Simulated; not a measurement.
Reaction (ligand exchange at a Ge–N bond): `[CH3][GeH]([F])[NH]C(C)(C)C` + `N=C=O` → `[CH3][GeH]([F])[N]=C=O` + `CC(C)(C)N`

Calculated with an electronic-structure code (gas phase, PBE0-D4/def2-TZVP geometries, no zero-point term in ΔE). CCSD(T)/CBS adds triple-zeta CCSD(T) − MP2 to the extrapolated MP2 energy (def2 sets, frozen cores). This one scheme is used for every species. DFT in def2-TZVPP. B3LYP here is the variant with VWN-RPA as its local correlation; programs differ in this. HSE06 is defined as in plane-wave codes. For Ge outer-core shells are correlated without core-valence functions, which leaves a few kJ/mol of doubt a bond. Scalar relativity is left out up to krypton. One conformer a species, not always the lowest.

```tsv
level	ΔE (kcal/mol)	difference from CCSD(T)/CBS
LDA (SPW92)	-5.3	2.1
PBE-D4	-6.7	0.7
revPBE-D4	-6.5	0.9
BLYP-D4	-6.6	0.8
r2SCAN-D4	-7.8	-0.4
B97M-V	-8.8	-1.4
PBE0-D4	-7.9	-0.5
B3LYP-D4	-7.7	-0.3
r2SCANh-D4	-8.2	-0.8
HSE06-D4	-8.0	-0.6
BHLYP-D4	-9.0	-1.6
CAM-B3LYP-D4	-8.1	-0.7
ωB97X-V	-8.1	-0.7
ωB97M-V	-7.8	-0.4
B2PLYP	-9.5	-2.1
PBE-QIDH	-9.1	-1.7
revPBE	-9.9	-2.5
BLYP	-10.0	-2.6
r2SCAN	-8.5	-1.1
PBE0	-9.5	-2.1
B3LYP	-10.4	-3.0
r2SCANh	-8.8	-1.4
r2SCAN0	-9.3	-1.9
HSE06	-9.5	-2.1
BHLYP	-11.4	-4.0
CAM-B3LYP	-9.8	-2.4
LC-ωPBE	-9.1	-1.7
MP2/def2-SVP	-7.7	-0.3
CCSD/def2-SVP	-8.3	-0.9
CCSD(T)/def2-SVP	-7.5	-0.1
HF/def2-TZVPP	-14.4	-7.0
MP2/def2-TZVPP	-7.9	-0.5
SCS-MP2/def2-TZVPP	-8.9	-1.5
CCSD(T)/def2-TZVPP	-7.9	-0.5
HF/def2-QZVPP	-14.6	-7.2
MP2/def2-QZVPP	-7.7	-0.3
SCS-MP2/def2-QZVPP	-8.7	-1.3
HF/CBS(def2)	-14.6	-7.2
MP2/CBS(def2)	-7.4	0.0
CCSD/CBS(def2)	-8.3	-0.9
CCSD(T)/CBS	-7.4	0
```

Largest T1 diagnostic among the species: 0.018.

From PBE to PBE0 (25 % exact exchange), in def2-TZVPP and without D4, ΔE moves by −1.0 kcal/mol. In def2-TZVPP, CCSD(T) changes the Hartree–Fock value by +6.5 kcal/mol (the triples alone add +0.9 kcal/mol) and MP2 changes it by +6.5 kcal/mol. The D4 term adds +2.7 kcal/mol with B3LYP and +1.6 kcal/mol with PBE0; it sums over pairs of atoms, weighted by their polarisabilities, and B3LYP, whose exchange is more repulsive, gets the larger term.

CCSD(T)/CBS has its own doubt, a few kJ/mol and more with outer-core shells, so smaller differences from it don't rank the levels.

Wall-clock times of runs on species here (4 to 22 atoms): revPBE-D4/def2-TZVPP single point (4 runs), 1 to 3.2 s each on 2 to 6 threads, plus one NVIDIA H100 GPU for one of the runs; LC-wPBE/def2-TZVPP single point, 4.8 s on one NVIDIA H100 GPU, with 6 threads; wB97X-V/def2-TZVPP single point (4 runs), 3.2 to 13 s each on 2 to 6 threads, plus one NVIDIA H100 GPU for one of the runs; CCSD(T)/def2-TZVPP single point (4 runs), 3.2 s to 10 min each on 2 to 6 threads, plus one NVIDIA H100 GPU for one of the runs. The processor was Arm Neoverse V2 (where recorded). Some hosts and some GPUs were shared, and the program was a development build.
